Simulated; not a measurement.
Results of a calculation; reference values are marked as such.
All-electron atom: Rf in [Rn] 5f14 6d2 7s2. Level of theory: scalar-relativistic Kohn-Sham, BLYP, spin-polarised, spherical densities, point nucleus; open shells are filled with parallel spins first (spin-orbit coupling, left out, can overturn this in heavy ions) (a radial shooting solver on a logarithmic mesh with Libxc functionals).

Unscreened Slater integrals over Kohn-Sham orbitals (cm^-1). They are taken over the spin-up orbitals.

\begin{tabular}{lr}
integral & value \\ \hline
F0(6d,6d) & 71772 \\
F2(6d,6d) & 35500 \\
F4(6d,6d) & 22803 \\
F0(6d,7s) & 65033 \\
G2(6d,7s) & 27448 \\
F0(6d,5f) & 94836 \\
F2(6d,5f) & 23994 \\
F4(6d,5f) & 11485 \\
G1(6d,5f) & 10691 \\
G3(6d,5f) & 8248.0 \\
G5(6d,5f) & 6272.2 \\
F0(6d,6p) & 89970 \\
F2(6d,6p) & 37750 \\
G1(6d,6p) & 38864 \\
G3(6d,6p) & 23989 \\
F0(7s,7s) & 61147 \\
F0(7s,5f) & 78479 \\
G3(7s,5f) & 3428.5 \\
F0(7s,6p) & 75593 \\
G1(7s,6p) & 8050.4 \\
F0(5f,5f) & 211570 \\
F2(5f,5f) & 105170 \\
F4(5f,5f) & 68929 \\
F6(5f,5f) & 50742 \\
F0(5f,6p) & 156480 \\
F2(5f,6p) & 65148 \\
G2(5f,6p) & 38420 \\
G4(5f,6p) & 28856 \\
F0(6p,6p) & 134960 \\
F2(6p,6p) & 73529 \\
\end{tabular}

Derived for the open shells (J is the average intra-shell exchange parameter used in DFT+U). 6d: Racah B = F2/49 - 5 F4/441 = 465.9 cm^-1, C = 35 F4/441 = 1810 cm^-1, C/B = 3.88, F4/F2 = 0.642, J = (F2 + F4)/14 = 4164 cm^-1.

Time and hardware: the run behind this took 2.7 s of wall time on one thread (processor not recorded).
